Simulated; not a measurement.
# A barrier at the coupled-cluster level

Start structure (CH5ClZn, singlet), relaxed at PBE0-D4/def2-TZVP:

| atom | x (Å) | y (Å) | z (Å) |
| --- | --- | --- | --- |
| Zn1 | -1.0349 | -1.1705 | -1.3718 |
| H2 | 0.1230 | -2.1488 | -1.4926 |
| Cl3 | -2.6835 | 0.1357 | -1.2608 |
| H4 | 0.6558 | -0.3729 | 1.2356 |
| C5 | 0.7158 | 0.6345 | 0.8219 |
| H6 | -0.2848 | 1.0144 | 0.6123 |
| H7 | 1.1986 | 1.2880 | 1.5481 |
| H8 | 1.3100 | 0.6195 | -0.0925 |

The step: ZnHCl ([Cl][ZnH]) + CH₄ → CH₃ClZn ([CH3][Zn][Cl]) + H₂; bonds formed: Zn1–C5, H2–H4; bonds broken: Zn1–H2, H4–C5. Program: an electronic-structure code. Basis: def2-TZVPP and def2-QZVPP. Cores are frozen in the correlated methods. The 3s and 3p shells of Cu and Zn are frozen; filled d shells are correlated. Extrapolation: Hartree–Fock as exp(−7.88 √X), correlation as X^−2.97. Energies below are by CCSD(T) at an estimated basis limit (MP2 extrapolated from triple and quadruple zeta, plus CCSD(T) − MP2 in triple zeta).

Problem. What are the electronic barrier and the energy of the step, from the start structure to the end structure? (Judge from chemistry; the value comes from the calculation.)

Solution. The calculation gives: Barrier 2.466 eV; step energy 0.379 eV (uphill); reverse barrier, their difference, 2.087 eV. Barrier and step energy count from the start structure, the reverse barrier from the end structure.

The saddle point: One imaginary mode of 1631i cm⁻¹.
| pair | start (Å) | saddle (Å) | end (Å) |
| --- | --- | --- | --- |
| Zn1–C5 | 3.34 | 2.14 | 1.92 |
| H2–H4 | 3.30 | 1.11 | 0.75 |
| Zn1–H2 | 1.52 | 1.76 | 3.05 |
| H4–C5 | 1.09 | 1.53 | 3.82 |

Zero-point energy (harmonic, PBE0-D4): ZPE is 1.442 eV at the start and 1.327 eV at the saddle, so the barrier goes from 2.466 to 2.352 eV.

T1 diagnostic: at most 0.014.

Labels in which every atom is bracketed show which atoms are joined, not bond orders.

For scale, one of the runs: CCSD(T)/def2-TZVPP, 207 basis functions, launched by `dft run in.yaml --threads 4 --pin off --events-out ev --progress --plain --max-ram 9574MiB`. Hardware: 4 CPU threads of an Arm Neoverse V1, shared host. Wall time 60 s; peak host memory 2.6 GiB.
